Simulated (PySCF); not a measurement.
**Electronic structure of [Ti(CN)6]3-**

[Ti(CN)6]3- holds Ti(III), d1, at total charge -3. The structure is a model geometry with rigid ligands and bond lengths from ionic radii, not a minimum; coordination octahedral, point group Oh, metal–donor distances 2.07 Å.

The d shell alone is too small an active space for [Ti(CN)6]3- (an active orbital has only 0.69 squared overlap with the free ion's shell): its levels, fitted parameters, g values and moments show what this model gives and aren't sound predictions.

```
13

Ti    0.0000    0.0000    0.0000
C     0.0000    0.0000    2.0700
N     0.0000    0.0000    3.2350
C     0.0000    0.0000   -2.0700
N     0.0000    0.0000   -3.2350
C     2.0700    0.0000    0.0000
N     3.2350    0.0000    0.0000
C    -2.0700    0.0000    0.0000
N    -3.2350    0.0000    0.0000
C     0.0000    2.0700    0.0000
N     0.0000    3.2350    0.0000
C     0.0000   -2.0700    0.0000
N     0.0000   -3.2350    0.0000
```

Method (PySCF 2.14, density fitting): CASSCF(1,5) with orbitals averaged over all microstates of the shell, strongly contracted NEVPT2 on the averaged canonical orbitals; basis x2c-TZVPall on the metal, x2c-SVPall elsewhere; spin-free X2C; IEF-PCM water; spin-orbit coupling by state interaction with the mean-field operator over all roots.

## Spin-free states

| 2S+1 | deg. | symmetry | free-ion term | CASSCF / cm⁻¹ | NEVPT2 / cm⁻¹ | f(ED) | occupations |
| --- | --- | --- | --- | --- | --- | --- | --- |
| 2 | 3 | 2T2g | 2D 1.00 | 0 | 0 | – | 0.3 0.3 0.3 0.0 0.0 |
| 2 | 2 | 2Eg | 2D 1.00 | 30961 | 35329 | 0 | 0.0 0.0 0.0 0.5 0.5 |

Energies are counted from the ground state at NEVPT2 level. Weights follow the labels. f(ED) is the electric-dipole oscillator strength from the ground state at the fixed geometry, without vibronic coupling; occupations, where given, run over the ligand-field orbitals from the lowest.

## Ligand-field fit

| cm⁻¹ | CASSCF | NEVPT2 |
| --- | --- | --- |
| 10Dq | 30961 | 35329 |

```json
{"orbital": "1", "CASSCF / cm⁻¹": "0", "NEVPT2 / cm⁻¹": "0", "metal share": "0.92", "main function": "degenerate set"}
{"orbital": "2", "CASSCF / cm⁻¹": "0", "NEVPT2 / cm⁻¹": "0", "metal share": "0.92", "main function": "degenerate set"}
{"orbital": "3", "CASSCF / cm⁻¹": "0", "NEVPT2 / cm⁻¹": "0", "metal share": "0.92", "main function": "degenerate set"}
{"orbital": "4", "CASSCF / cm⁻¹": "30961", "NEVPT2 / cm⁻¹": "35329", "metal share": "0.85", "main function": "degenerate set"}
{"orbital": "5", "CASSCF / cm⁻¹": "30961", "NEVPT2 / cm⁻¹": "35329", "metal share": "0.85", "main function": "degenerate set"}
```

ζ = 122 cm⁻¹, against 152 for the free ion.

## Spin-orbit levels

```tsv
E / cm⁻¹	deg.	make-up	g (S′ = 1/2)
0.0	4	1.00 2T2g	–
165.5	2	1.00 2T2g	1.96 1.96 1.96
35385.4	4	1.00 2Eg	–
```

Magnetism:

Degenerate or low-lying orbital states mix with the ground state, so no spin-only Hamiltonian applies. The lowest spin-orbit level is 4-fold; the next lies at 165.5 cm⁻¹. μeff is 1.96 μB at 300 K and 0.50 μB at 10 K; the spin-only value is 1.73 μB.

| T / K | χT / cm³ K mol⁻¹ | μeff / μB |
| --- | --- | --- |
| 2 | 0.006 | 0.23 |
| 5 | 0.016 | 0.35 |
| 10 | 0.031 | 0.50 |
| 20 | 0.062 | 0.70 |
| 30 | 0.093 | 0.86 |
| 50 | 0.154 | 1.11 |
| 75 | 0.225 | 1.34 |
| 100 | 0.284 | 1.51 |
| 150 | 0.368 | 1.72 |
| 200 | 0.421 | 1.83 |
| 250 | 0.457 | 1.91 |
| 300 | 0.482 | 1.96 |

Powder magnetisation at 2 K: 0.00 μB at 0.5 T, 0.01 μB at 1 T, 0.01 μB at 2 T, 0.02 μB at 3 T, 0.03 μB at 5 T, 0.04 μB at 7 T.

The ground state is orbitally degenerate in this regular structure, which would distort (Jahn–Teller), so its moment is that of the undistorted model. NEVPT2 lifts 2Eg from 30961 to 35329 cm⁻¹; on the d shell alone it tends to overshoot states that fill the eg-type orbitals. NEVPT2 on the d shell alone tends to put d–d bands too high for such charged or covalently bound ions.

The job took 28 s on one thread of Arm Neoverse V1 (shared host), with 216 basis functions and a peak of 0.6 GiB, launched as `OMP_NUM_THREADS=1 python lf_run.py task.json out`.
